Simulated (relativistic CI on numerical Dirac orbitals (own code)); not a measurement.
Calculated levels, Lv5+

These numbers are calculated, not measured: Dirac-Coulomb-Breit CI, orbitals from a KLI potential per configuration, model QED (radiative potential, 1s self-energy scaled to tabulated hydrogen-like ionisation energies up to Z = 110 and extrapolated), valence Slater integrals scaled by 0.85, P86 correlation energy added to each configuration (own radial code, finite nucleus).

Configurations in the expansion (outside the closed core [Rn] 5f14): 6d¹⁰7s, 6d⁹7s², 6d¹⁰7p, 6d¹⁰7d, 6d⁹7s6f, 6d⁹7s7p, 6d¹⁰7f, 6d¹⁰8s, 6d¹⁰6f, 6d¹⁰8p. Double excitations out of closed p, d and f shells are left out; levels of such configurations are missing from the list, as are those of other unlisted configurations, and high levels can miss mixing partners.

The lowest level is 6d¹⁰7s ²S1/2, with 100 % of that term; Hund's rules for 6d¹⁰7s give ²S with J = 1/2, in agreement.

| No. | Configuration | Term | J | E (cm⁻¹) | % | Next component (%) | Lifetime (s) |
| --- | --- | --- | --- | --- | --- | --- | --- |
| 1 | 6d¹⁰7s | ²S | 1/2 | 0 | 100 |  |  |
| 2 | 6d⁹7s² | ²D | 5/2 | 57566 | 100 |  | 1.17e-02 |
| 3 | 6d⁹7s² | ²D | 3/2 | 100614 | 100 |  | 4.20e-04 |
| 4 | 6d¹⁰7p | ²P° | 1/2 | 104310 | 98 | 1 6d⁹7s7p ²P° | 6.18e-10 |
| 5 | 6d⁹7s7p | ⁴P° | 5/2 | 144320 | 43 | 30 ⁴D° | 1.20e-08 |
| 6 | 6d⁹7s7p | ⁴F° | 7/2 | 156252 | 42 | 34 ²F° | 9.78e-10 |
| 7 | 6d⁹7s7p | ²F° | 5/2 | 159729 | 42 | 25 ⁴F° | 1.21e-09 |
| 8 | 6d⁹7s7p | ²P° | 3/2 | 160257 | 29 | 26 ⁴D° | 7.60e-10 |
| 9 | 6d⁹7s7p | ⁴F° | 3/2 | 189397 | 74 | 17 ²D° | 1.31e-09 |
| 10 | 6d¹⁰7p | ²P° | 3/2 | 197491 | 88 | 6 6d⁹7s7p ²D° | 1.76e-10 |
| 11 | 6d⁹7s7p | ²F° | 5/2 | 203166 | 44 | 31 ⁴F° | 8.55e-10 |
| 12 | 6d⁹7s7p | ⁴D° | 1/2 | 207959 | 60 | 28 ²P° | 1.53e-10 |
| 13 | 6d⁹7s7p | ²P° | 3/2 | 208524 | 30 | 21 ²D° | 1.17e-10 |
| 14 | 6d⁹7s7p | ⁴F° | 9/2 | 239091 | 100 |  | 1.10e-04 |
| 15 | 6d⁹7s7p | ²D° | 5/2 | 247118 | 42 | 32 ⁴P° | 5.59e-10 |
| 16 | 6d⁹7s7p | ⁴D° | 7/2 | 247738 | 67 | 23 ²F° | 8.08e-09 |
| 17 | 6d⁹7s7p | ⁴P° | 3/2 | 249360 | 35 | 35 ²P° | 1.19e-10 |
| 18 | 6d⁹7s7p | ²P° | 1/2 | 252552 | 78 | 18 ⁴P° | 6.34e-11 |
| 19 | 6d⁹7s7p | ²F° | 7/2 | 261572 | 75 | 20 ⁴F° | 3.93e-11 |
| 20 | 6d⁹7s7p | ²P° | 3/2 | 262549 | 69 | 22 ²D° | 2.72e-11 |
| 21 | 6d⁹7s7p | ²D° | 5/2 | 267155 | 66 | 20 ²F° | 3.64e-11 |
| 22 | 6d⁹7s7p | ⁴P° | 1/2 | 282760 | 71 | 18 ⁴D° | 5.78e-10 |
| 23 | 6d⁹7s7p | ⁴D° | 3/2 | 288698 | 46 | 26 ⁴P° | 3.76e-10 |
| 24 | 6d⁹7s7p | ²F° | 7/2 | 291189 | 62 | 28 ⁴F° | 1.94e-09 |
| 25 | 6d⁹7s7p | ⁴D° | 5/2 | 291612 | 31 | 25 ⁴F° | 5.05e-10 |
| 26 | 6d⁹7s7p | ²F° | 5/2 | 304265 | 38 | 35 6d¹⁰6f ²F° | 6.55e-11 |
| 27 | 6d⁹7s7p | ²P° | 1/2 | 305692 | 81 | 17 ⁴D° | 3.42e-11 |
| 28 | 6d¹⁰8s | ²S | 1/2 | 308370 | 100 |  | 9.20e-11 |
| 29 | 6d¹⁰7d | ²D | 3/2 | 311194 | 100 |  | 5.53e-11 |
| 30 | 6d⁹7s7p | ²D° | 3/2 | 311415 | 73 | 15 ²P° | 3.30e-11 |
| 31 | 6d¹⁰6f | ²F° | 7/2 | 311817 | 93 | 6 6d⁹7s7p ²F° |  |
| 32 | 6d¹⁰6f | ²F° | 5/2 | 313526 | 63 | 25 6d⁹7s7p ²F° |  |
| 33 | 6d¹⁰7d | ²D | 5/2 | 319261 | 100 |  | 1.18e-10 |
| 34 | 6d¹⁰8p | ²P° | 1/2 | 343487 | 98 | 2 6d⁹7s6f ²P° | 1.53e-10 |
| 35 | 6d⁹7s6f | ⁴P° | 1/2 | 349140 | 95 | 4 ⁴D° |  |
| 36 | 6d⁹7s6f | ⁴P° | 3/2 | 352150 | 79 | 19 ⁴D° |  |
| 37 | 6d⁹7s6f | ⁴H° | 13/2 | 355975 | 100 |  |  |
| 38 | 6d⁹7s6f | ⁴P° | 5/2 | 356579 | 49 | 39 ⁴D° |  |
| 39 | 6d⁹7s6f | ⁴H° | 11/2 | 358973 | 72 | 20 ²H° |  |
| 40 | 6d⁹7s6f | ⁴F° | 7/2 | 361395 | 50 | 41 ⁴D° |  |
| 41 | 6d⁹7s6f | ⁴F° | 9/2 | 362198 | 31 | 30 ⁴G° |  |
| 42 | 6d⁹7s6f | ⁴F° | 5/2 | 363431 | 43 | 33 ²D° |  |
| 43 | 6d⁹7s6f | ⁴F° | 9/2 | 363737 | 43 | 22 ²H° |  |
| 44 | 6d⁹7s6f | ²D° | 3/2 | 364502 | 47 | 38 ⁴F° |  |
| 45 | 6d⁹7s6f | ²P° | 1/2 | 364847 | 62 | 36 ⁴D° |  |
| 46 | 6d⁹7s6f | ⁴G° | 11/2 | 365656 | 67 | 33 ²H° |  |
| 47 | 6d⁹7s6f | ²P° | 3/2 | 367519 | 40 | 25 ²D° |  |
| 48 | 6d⁹7s6f | ⁴G° | 7/2 | 367859 | 33 | 23 ²G° |  |
| 49 | 6d⁹7s6f | ²G° | 9/2 | 369261 | 34 | 33 ²H° |  |
| 50 | 6d⁹7s6f | ²H° | 11/2 | 370500 | 82 | 13 ⁴G° |  |
| 51 | 6d⁹7s6f | ²G° | 7/2 | 371945 | 34 | 26 ²F° |  |
| 52 | 6d⁹7s6f | ²F° | 5/2 | 373242 | 49 | 28 ⁴G° |  |
| 53 | 6d¹⁰8p | ²P° | 3/2 | 374155 | 84 | 6 6d⁹7s6f ⁴D° | 1.38e-10 |
| 54 | 6d⁹7s6f | ²D° | 5/2 | 375024 | 56 | 36 ²F° |  |
| 55 | 6d⁹7s6f | ²G° | 9/2 | 377438 | 72 | 17 ²H° |  |
| 56 | 6d⁹7s6f | ²F° | 7/2 | 377608 | 71 | 22 ²G° |  |
| 57 | 6d⁹7s6f | ⁴D° | 1/2 | 382339 | 54 | 40 ²P° |  |
| 58 | 6d⁹7s6f | ²D° | 3/2 | 386559 | 37 | 35 ⁴D° |  |
| 59 | 6d⁹7s6f | ⁴P° | 5/2 | 401689 | 37 | 33 ⁴D° |  |
| 60 | 6d⁹7s6f | ⁴H° | 7/2 | 402324 | 73 | 13 ⁴G° |  |
| 61 | 6d⁹7s6f | ⁴H° | 9/2 | 405391 | 46 | 32 ²H° |  |
| 62 | 6d⁹7s6f | ²D° | 3/2 | 408161 | 44 | 36 ⁴F° |  |
| 63 | 6d⁹7s6f | ⁴F° | 5/2 | 408287 | 36 | 31 ⁴G° |  |
| 64 | 6d⁹7s6f | ⁴F° | 7/2 | 409194 | 32 | 23 ⁴G° |  |
| 65 | 6d⁹7s6f | ²H° | 11/2 | 409534 | 65 | 23 ⁴H° |  |
| 66 | 6d⁹7s6f | ²D° | 3/2 | 411608 | 39 | 36 ²P° |  |
| 67 | 6d⁹7s6f | ²H° | 9/2 | 413326 | 43 | 37 ²G° |  |
| 68 | 6d⁹7s6f | ²F° | 5/2 | 414293 | 47 | 35 ⁴G° |  |
| 69 | 6d⁹7s6f | ²F° | 7/2 | 415721 | 55 | 19 ⁴G° |  |
| 70 | 6d⁹7s6f | ²G° | 9/2 | 416622 | 43 | 42 ²H° |  |

Energies count from the lowest computed level; ° marks odd parity; lifetimes are radiative, by E1, M1, E2, M2, E3 decay to levels of this space only; some are left blank where a channel outside the calculation adds to the decay or the decay crosses a small, uncertain gap.

The mean weight of the leading LS term, summed over parents, in these 70 levels is 61 %, and that of the leading jj configuration (from the same eigenvectors) 84 %, so jj coupling describes them better and the LS labels are nominal.

At this charge configurations can still be misplaced by up to about 7 % of their energy. Levels and lines within the n = 5 or 6 shells can be off by up to 10 % or somewhat more, and those that change n by about 2 %, since core polarisation is missing.

LS names give the leading component of a level, which can be under half, so a name can repeat, a term be missing and a line seem to break the LS rules.

Time and hardware: the calculation behind this took 2.2 s on one thread of Arm Neoverse N1. The host was shared, so the time is rough.
